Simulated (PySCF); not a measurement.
**How methods differ on the ionisation energy of Fr⁶⁷⁺**

Fr⁶⁷⁺ [Ar] 3d2 [3d3/2^2, M_J = 2] → Fr⁶⁸⁺ [Ar] 3d1 [3d3/2^1, M_J = 3/2], as a difference of total energies. Calculation: PySCF 2.14, in an uncontracted even-tempered set (15 s from 23 bohr⁻², ratio 2.8; 13 p from 30 bohr⁻², ratio 2.8; 8 d from 30 bohr⁻², ratio 2.8; 3 f from 94 bohr⁻², ratio 3); the two-component X2C-1e Hamiltonian. Correlated levels: [Ne] frozen; the 72 highest virtual spinors dropped. "Screened" scales the spin-orbit matrix elements by Boettger's factors to mimic the two-electron term; Breit and QED terms are absent.

| method | ionisation energy (eV) |
| --- | --- |
| GHF (spin-free) | 7766.6 |
| GMP2 (spin-free) | 7766.1 |
| GHF (screened spin-orbit) | 7857.5 |
| GMP2 (screened spin-orbit) | 7857.3 |

Breit and QED terms and the two-electron picture change are absent.

The spin-free rows relax to the high-spin LS determinant and lack the spin-orbit shift.

The labels give the starting determinants; with spin-orbit coupling the two ends relaxed to ⟨J²⟩ = 6.00, ⟨L²⟩ = 10.10, ⟨S²⟩ = 1.58 and ⟨J²⟩ = 3.75, ⟨L²⟩ = 6.12, ⟨S²⟩ = 0.87.

For comparison: 7850 ± 40 eV (theoretical estimate listed by NIST; NIST Atomic Spectra Database, ionization energies).
